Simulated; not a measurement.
Ionisation ladder of mercury, from Hg76+ to Hg79+. Each ion is in the ground configuration listed by NIST, and IE = E(next ion) - E(this ion), with E = 0 for the bare nucleus. Method: scalar-relativistic Kohn-Sham, SCAN, spin-polarised, spherical densities, finite nucleus; open shells are filled with parallel spins first (spin-orbit coupling, left out, can overturn this in heavy ions); meta-GGA in the generalised Kohn-Sham scheme; Fermi nuclear charge, rms radius 5.4648 fm; computed with a radial shooting solver on a logarithmic mesh with Libxc functionals.

species  configuration  E (hartree)  IE, Delta-SCF (eV)  IE, NIST (eV)    kind  error (eV)
Hg76+         [He] 2s2   -8724.0614               23222          23170  theory       +51.8
Hg77+         [He] 2s1   -7870.6774               23592        23544.1  theory       +48.4
Hg78+             [He]   -7003.6703               94503        94124.7  theory      +378.0
Hg79+              1s1   -3530.7611               96077        95898.2  theory      +178.7

Reference values: NIST Atomic Spectra Database (exp. = measured, semi-emp. = semi-empirical, theory = theoretical value adopted there). The ionisation energy per charge of the ion left behind rises most, in proportion, at Hg78+ ([He]), from 302.47 to 1196.2 eV.

Time and hardware: 4 timed runs behind this took 0.06 to 0.19 s of wall time each, on one thread (processor not recorded).
